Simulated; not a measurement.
Born–Oppenheimer molecular dynamics of C2H5NSi (9 atoms, charge 0, multiplicity 1). It starts at the highest image of a converged band. Of that band: Neighbouring images differ by up to 1.7 eV, so the band resolves the path poorly. A vibrational analysis at the climbing image gives one clearly imaginary mode, 1477i cm⁻¹: a first-order saddle point.

The calculation used an electronic-structure code, UKS B3LYP-D4/def2-mTZVP.

* ensemble: NVE (velocity Verlet)
* time step: 0.5 fs
* steps asked: 200
* starting velocities drawn for: 300 K
* seed: 7816

First frame:

```xyz
9
Properties=species:S:1:pos:R:3
Si -0.527 1.192 0.174
C 0.325 -0.362 -0.435
C 1.041 -1.233 0.572
N -0.149 -1.666 0.135
H -1.882 1.316 -0.415
H -0.633 1.139 1.650
H 0.286 2.360 -0.243
H 0.647 -0.379 -1.474
H 0.893 -2.368 0.037
```

Q: What does the run give?

A: All steps were run.

```json
{"steps done": "200", "time covered": "100 fs", "mean temperature over the second half": "1592 K", "spread of the potential energy over the second half": "47.1 meV per atom", "mean potential energy of the second half above the start": "-129.9 meV per atom"}
```

The conserved energy stayed within 0.42 meV per atom of its start (net change -0.08 meV per atom), so the integration is sound. The system heated up, since it started high on the potential surface and ran downhill. A run of 0.1 ps of so small a system gives no equilibrium averages. The orbitals stay closed-shell, which can raise the energy where a bond breaks towards radicals; this wasn't checked here.

Q: What happens to the structure?

A: The step under study would form N4–H9 and break C3–H9. These pairs go: N4–H9 1.26 → 1.84 Å, C3–H9 1.26 → 1.03 Å. In the last frame they stand as before the step (other bonds may differ from the relaxed reactants and products). It ends as one piece, C2H5NSi. Pairs count as bonded within 1.25 times the sum of covalent radii (0.12 Å more for H–H). Another seed would give other details.

Q: How do temperature and energy run in time?

A: 
```json
{"time (fs)": "0.0", "T (K)": "300", "potential energy less start (eV)": "0.000", "conserved less start (meV/atom)": "0.00"}
{"time (fs)": "8.0", "T (K)": "255", "potential energy less start (eV)": "0.041", "conserved less start (meV/atom)": "0.09"}
{"time (fs)": "16.0", "T (K)": "2288", "potential energy less start (eV)": "-1.802", "conserved less start (meV/atom)": "-0.31"}
{"time (fs)": "24.0", "T (K)": "2268", "potential energy less start (eV)": "-1.783", "conserved less start (meV/atom)": "-0.17"}
{"time (fs)": "32.0", "T (K)": "787", "potential energy less start (eV)": "-0.440", "conserved less start (meV/atom)": "0.06"}
{"time (fs)": "40.0", "T (K)": "2513", "potential energy less start (eV)": "-2.004", "conserved less start (meV/atom)": "-0.16"}
{"time (fs)": "48.0", "T (K)": "1487", "potential energy less start (eV)": "-1.074", "conserved less start (meV/atom)": "0.04"}
{"time (fs)": "56.0", "T (K)": "1226", "potential energy less start (eV)": "-0.841", "conserved less start (meV/atom)": "-0.29"}
{"time (fs)": "64.0", "T (K)": "2507", "potential energy less start (eV)": "-1.999", "conserved less start (meV/atom)": "-0.22"}
{"time (fs)": "72.0", "T (K)": "1235", "potential energy less start (eV)": "-0.846", "conserved less start (meV/atom)": "-0.03"}
{"time (fs)": "80.0", "T (K)": "1541", "potential energy less start (eV)": "-1.124", "conserved less start (meV/atom)": "-0.09"}
{"time (fs)": "88.0", "T (K)": "2243", "potential energy less start (eV)": "-1.760", "conserved less start (meV/atom)": "-0.14"}
{"time (fs)": "96.0", "T (K)": "1239", "potential energy less start (eV)": "-0.851", "conserved less start (meV/atom)": "-0.15"}
```

Time of the run: 12 min on 2 threads of Arm Neoverse V1 (shared host), peak memory 0.25 GiB.
